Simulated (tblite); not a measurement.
Record of a relaxation.

Compound: C₅H₇ClFO (doublet state).
SMILES with atom numbers: `[F:1]/[CH:2]=[CH:3]/[CH2:4][O:5][CH:6][CH2:7][Cl:8]` (hydrogens: H9 on C2; H10 on C3; H11, H12 on C4; H13 on C6; H14, H15 on C7)
Bond orders are those of one Lewis drawing.

Computed with GFN2-xTB (tblite), gas phase: L-BFGS steps from a force-field or distance-geometry start until the largest atomic force falls under 0.01 eV/Å. 10 of its 181 geometries are shown.

Step 0: E = -747.9583 eV, largest atomic force 1.802 eV/Å
```
atom  x, y, z in Å  |  force x, y, z in eV/Å
F1     -4.162   -0.151   -0.786    0.490   0.124   0.326
C2     -2.986   -0.037   -0.145    0.299  -0.158   0.745
C3     -1.813    0.035   -0.749   -1.290  -0.224  -1.238
C4     -0.535    0.162   -0.033   -0.213   0.509  -0.032
O5      0.337   -0.894   -0.287    1.377  -0.461   0.084
C6      1.499   -0.679    0.436   -0.541   1.486   0.177
C7      2.629   -0.074   -0.354    0.174  -0.239   0.060
Cl8     4.085    0.163    0.680   -0.398  -0.126  -0.285
H9     -3.023   -0.028    0.951   -0.578  -0.020  -0.437
H10    -1.852    0.015   -1.851    0.501  -0.016   0.617
H11    -0.649    0.201    1.061   -0.455   0.373  -0.038
H12    -0.046    1.081   -0.401   -0.063   0.164   0.208
H13     1.259   -0.031    1.339    0.582  -1.120  -0.478
H14     2.344    0.958   -0.687    0.190  -0.668   0.016
H15     2.910   -0.714   -1.208   -0.075   0.376   0.273
```

Step 20: E = -748.4215 eV, largest atomic force 0.298 eV/Å
```
atom  x, y, z in Å  |  force x, y, z in eV/Å
F1     -4.185   -0.327   -0.832   -0.103  -0.052   0.039
C2     -3.064   -0.105   -0.136    0.011   0.027  -0.093
C3     -1.896   -0.003   -0.741    0.132   0.206   0.144
C4     -0.645    0.333   -0.004    0.258  -0.043   0.104
O5      0.395   -0.617   -0.329   -0.164   0.248  -0.025
C6      1.543   -0.518    0.380   -0.023   0.026  -0.063
C7      2.748   -0.095   -0.383    0.149   0.006   0.116
Cl8     4.178    0.050    0.673   -0.176  -0.058  -0.070
H9     -3.247    0.011    0.922   -0.035  -0.064  -0.005
H10    -1.816   -0.096   -1.812    0.015  -0.106   0.015
H11    -0.798    0.356    1.085   -0.072  -0.097  -0.075
H12    -0.300    1.337   -0.309    0.005  -0.127  -0.040
H13     1.492   -0.406    1.454   -0.014   0.071  -0.038
H14     2.595    0.904   -0.829    0.055  -0.207  -0.052
H15     2.996   -0.817   -1.172   -0.038   0.170   0.043
```

Step 40: E = -748.4861 eV, largest atomic force 0.125 eV/Å
```
atom  x, y, z in Å  |  force x, y, z in eV/Å
F1     -4.154   -0.547   -0.856   -0.044  -0.001   0.073
C2     -3.099   -0.158   -0.128   -0.030   0.043  -0.030
C3     -1.913    0.006   -0.679    0.003   0.012  -0.005
C4     -0.701    0.456    0.065    0.069   0.017  -0.076
O5      0.414   -0.188   -0.522    0.119  -0.001  -0.039
C6      1.527   -0.360    0.242    0.034   0.097   0.054
C7      2.844   -0.171   -0.422   -0.107  -0.033  -0.020
Cl8     4.126   -0.160    0.804    0.021   0.013  -0.057
H9     -3.351    0.031    0.908   -0.036  -0.065  -0.067
H10    -1.747   -0.201   -1.726   -0.080   0.005   0.034
H11    -0.775    0.241    1.139    0.029  -0.032  -0.053
H12    -0.574    1.545   -0.062   -0.009   0.008   0.046
H13     1.434   -0.283    1.312    0.010   0.006   0.024
H14     2.902    0.776   -0.982   -0.028  -0.029   0.086
H15     3.064   -0.979   -1.127    0.050  -0.040   0.028
```

Step 60: E = -748.5028 eV, largest atomic force 0.095 eV/Å
```
atom  x, y, z in Å  |  force x, y, z in eV/Å
F1     -4.146   -0.573   -0.853   -0.038  -0.015   0.016
C2     -3.089   -0.186   -0.126   -0.062  -0.008  -0.018
C3     -1.915    0.021   -0.690   -0.067  -0.059   0.015
C4     -0.711    0.489    0.063   -0.030  -0.012  -0.050
O5      0.454    0.006   -0.567    0.042  -0.003  -0.037
C6      1.532   -0.265    0.227   -0.002   0.004   0.045
C7      2.864   -0.220   -0.424   -0.052   0.002   0.039
Cl8     4.139   -0.157    0.815   -0.006  -0.018  -0.019
H9     -3.345   -0.058    0.917    0.042  -0.008  -0.032
H10    -1.795   -0.152   -1.749    0.074   0.055   0.021
H11    -0.764    0.159    1.108    0.046   0.035   0.003
H12    -0.686    1.591    0.045    0.035   0.038   0.047
H13     1.417   -0.214    1.297    0.038  -0.020  -0.050
H14     2.982    0.672   -1.053   -0.043  -0.033  -0.041
H15     3.059   -1.105   -1.044    0.022   0.042   0.062
```

Step 80: E = -748.7809 eV, largest atomic force 0.691 eV/Å
```
atom  x, y, z in Å  |  force x, y, z in eV/Å
F1     -3.867   -0.712   -1.078    0.030  -0.043  -0.054
C2     -2.840   -0.435   -0.264   -0.249  -0.102  -0.046
C3     -1.877    0.378   -0.635    0.223   0.337  -0.560
C4     -0.721    0.794    0.219    0.034   0.007  -0.170
O5      0.494    0.487   -0.450   -0.092   0.269  -0.090
C6      1.407   -0.270    0.179    0.126  -0.072   0.215
C7      2.649   -0.560   -0.430   -0.007  -0.042   0.100
Cl8     4.099    0.653    0.223   -0.175  -0.011  -0.035
H9     -2.954   -0.935    0.681    0.053  -0.012   0.212
H10    -1.875    0.794   -1.644   -0.067  -0.118   0.300
H11    -0.762    0.287    1.181    0.008   0.009   0.264
H12    -0.780    1.889    0.360    0.175  -0.228   0.022
H13     1.243   -0.501    1.224   -0.060  -0.055  -0.036
H14     2.691   -0.361   -1.493    0.010  -0.093   0.019
H15     3.088   -1.499   -0.106   -0.008   0.155  -0.141
```

Step 100: E = -748.8214 eV, largest atomic force 0.029 eV/Å
```
atom  x, y, z in Å  |  force x, y, z in eV/Å
F1     -3.795   -0.759   -1.103    0.011  -0.003   0.011
C2     -2.786   -0.433   -0.285   -0.015   0.010  -0.007
C3     -1.856    0.431   -0.644   -0.011   0.002  -0.014
C4     -0.706    0.820    0.233    0.026   0.002   0.006
O5      0.506    0.491   -0.419    0.005  -0.004   0.005
C6      1.368   -0.342    0.196   -0.001   0.002  -0.005
C7      2.619   -0.593   -0.418    0.007   0.008   0.012
Cl8     3.930    0.774    0.123    0.014   0.005   0.013
H9     -2.861   -0.937    0.668    0.009  -0.001   0.010
H10    -1.873    0.873   -1.629   -0.004  -0.009   0.003
H11    -0.773    0.327    1.209   -0.003  -0.005   0.001
H12    -0.708    1.908    0.381   -0.007   0.009  -0.006
H13     1.178   -0.606    1.227   -0.016  -0.016  -0.018
H14     2.627   -0.458   -1.492   -0.006  -0.007  -0.007
H15     3.125   -1.487   -0.079   -0.008   0.007  -0.004
```

Step 120: E = -748.8346 eV, largest atomic force 0.094 eV/Å
```
atom  x, y, z in Å  |  force x, y, z in eV/Å
F1     -3.797   -0.831   -0.978    0.057  -0.022   0.023
C2     -2.795   -0.418   -0.191    0.021   0.066   0.016
C3     -1.818    0.341   -0.649   -0.005  -0.006  -0.057
C4     -0.693    0.857    0.199    0.012  -0.050   0.008
O5      0.548    0.602   -0.426    0.026   0.008   0.043
C6      1.334   -0.370    0.081    0.006   0.053  -0.078
C7      2.634   -0.540   -0.450   -0.028   0.009  -0.044
Cl8     3.907    0.674    0.458   -0.034  -0.077  -0.006
H9     -2.917   -0.751    0.832   -0.012   0.007  -0.037
H10    -1.773    0.613   -1.695   -0.054  -0.006   0.048
H11    -0.730    0.418    1.201    0.009  -0.045   0.036
H12    -0.774    1.946    0.295   -0.012   0.047  -0.067
H13     1.032   -0.825    1.012   -0.001  -0.049   0.054
H14     2.751   -0.203   -1.473   -0.010  -0.016   0.038
H15     3.085   -1.504   -0.247    0.025   0.081   0.022
```

Step 140: E = -748.8529 eV, largest atomic force 0.064 eV/Å
```
atom  x, y, z in Å  |  force x, y, z in eV/Å
F1     -3.747   -0.979   -0.762    0.021  -0.017  -0.016
C2     -2.793   -0.377   -0.041    0.014  -0.001  -0.018
C3     -1.736    0.174   -0.605   -0.005   0.006  -0.029
C4     -0.675    0.912    0.158   -0.009  -0.004  -0.031
O5      0.602    0.758   -0.421    0.009  -0.018   0.052
C6      1.282   -0.377   -0.142   -0.007   0.037  -0.039
C7      2.653   -0.441   -0.491   -0.030   0.006   0.032
Cl8     3.750    0.334    0.946    0.000  -0.020   0.009
H9     -3.017   -0.391    1.015   -0.001  -0.006   0.055
H10    -1.607    0.138   -1.677   -0.010   0.000   0.013
H11    -0.669    0.606    1.211    0.010  -0.020   0.007
H12    -0.880    1.987    0.109    0.014   0.039  -0.022
H13     0.826   -1.093    0.526   -0.002  -0.002   0.022
H14     2.938    0.195   -1.318   -0.002   0.046  -0.045
H15     3.070   -1.437   -0.542   -0.003  -0.045   0.010
```

Step 160: E = -748.8641 eV, largest atomic force 0.142 eV/Å
```
atom  x, y, z in Å  |  force x, y, z in eV/Å
F1     -3.549   -1.207   -0.618   -0.015  -0.024  -0.016
C2     -2.673   -0.441    0.043    0.015  -0.038  -0.007
C3     -1.659    0.138   -0.572    0.018  -0.005   0.058
C4     -0.679    1.039    0.123   -0.128  -0.003   0.061
O5      0.631    0.905   -0.376   -0.032   0.009   0.049
C6      1.211   -0.309   -0.247   -0.004   0.019  -0.064
C7      2.598   -0.419   -0.501    0.037  -0.037   0.045
Cl8     3.607   -0.110    1.162    0.012   0.012   0.021
H9     -2.914   -0.365    1.093   -0.007   0.025   0.028
H10    -1.505   -0.023   -1.628    0.003   0.049  -0.036
H11    -0.706    0.860    1.210    0.049   0.010  -0.104
H12    -0.952    2.085   -0.062    0.056  -0.014  -0.019
H13     0.640   -1.103    0.210   -0.011  -0.019   0.036
H14     2.995    0.370   -1.126    0.032  -0.015  -0.023
H15     2.952   -1.412   -0.745   -0.027   0.029  -0.029
```

Step 180: E = -748.8736 eV, largest atomic force 0.010 eV/Å
```
atom  x, y, z in Å  |  force x, y, z in eV/Å
F1     -3.415   -1.284   -0.716   -0.004  -0.002   0.001
C2     -2.549   -0.540   -0.017   -0.003   0.002  -0.002
C3     -1.683    0.258   -0.611   -0.004   0.001   0.007
C4     -0.700    1.110    0.134    0.006   0.001  -0.004
O5      0.619    0.926   -0.339   -0.002  -0.005  -0.004
C6      1.166   -0.295   -0.143   -0.007   0.001  -0.003
C7      2.527   -0.492   -0.483    0.000   0.004  -0.001
Cl8     3.682   -0.047    1.042   -0.003   0.000   0.002
H9     -2.675   -0.665    1.049    0.002  -0.005   0.005
H10    -1.636    0.306   -1.689   -0.007   0.006  -0.004
H11    -0.753    0.903    1.211   -0.001   0.000  -0.002
H12    -0.914    2.169   -0.040    0.003   0.000  -0.002
H13     0.613   -1.011    0.446    0.004  -0.001  -0.001
H14     2.903    0.194   -1.232    0.007  -0.001   0.007
H15     2.811   -1.524   -0.645    0.007  -0.001   0.000
```

**Question.** Summarise the path.

**Answer.** The energy falls by 0.9153 eV from step 0 to step 180; nine tenths of that is first reached at step 81. It rises by more than 0.2 meV at steps 42, 65 and 67. The largest force goes from 1.802 to 0.010 eV/Å. Among the bonds C7–Cl8 changes most, from 1.802 to 1.964 Å; the atoms move by 1.017 Å rms after alignment.

**Question.** Follow the three bonds and two angles with the largest change from start to end.

**Answer.** 
```csv
step,E above end (eV),largest force (eV/Å),C7–Cl8 (Å),C6–C7 (Å),C6–H13 (Å),C7–C6–H13 (°),O5–C6–H13 (°)
0,0.9153,1.802,1.802,1.506,1.137,110.3,109.0
8,0.5658,0.259,1.781,1.492,1.092,117.0,116.4
16,0.4828,0.135,1.775,1.486,1.082,119.9,119.7
23,0.4330,0.170,1.764,1.487,1.078,121.2,118.4
31,0.4111,0.156,1.772,1.487,1.079,121.4,118.7
39,0.3908,0.132,1.775,1.486,1.078,120.7,118.6
47,0.3752,0.071,1.776,1.483,1.076,121.7,119.3
55,0.3732,0.028,1.776,1.482,1.076,121.5,119.3
63,0.3593,0.314,1.794,1.474,1.074,122.0,120.3
70,0.2794,0.261,1.833,1.457,1.077,120.7,121.9
78,0.1134,0.584,2.023,1.404,1.077,120.7,118.4
86,0.0617,0.121,1.993,1.412,1.081,121.7,117.2
94,0.0533,0.040,1.966,1.416,1.081,121.9,118.1
102,0.0520,0.033,1.970,1.415,1.082,121.6,118.2
110,0.0495,0.069,1.970,1.416,1.081,121.9,118.1
117,0.0442,0.119,1.980,1.416,1.083,122.3,118.2
125,0.0319,0.109,1.971,1.418,1.080,122.0,117.8
133,0.0252,0.070,1.977,1.414,1.082,121.9,118.2
141,0.0202,0.089,1.969,1.417,1.079,122.1,118.2
149,0.0178,0.031,1.965,1.417,1.080,121.8,118.1
157,0.0141,0.085,1.984,1.411,1.080,122.2,118.1
164,0.0056,0.067,1.959,1.418,1.080,122.6,118.2
172,0.0008,0.034,1.964,1.416,1.081,122.0,118.0
180,0.0000,0.010,1.964,1.416,1.080,122.1,118.0
```

The cost below is that of the whole relaxation. The run took 1.3 s on one thread, Arm Neoverse V1 (aarch64), shared host with 32 logical CPUs at a one-minute load of 24.
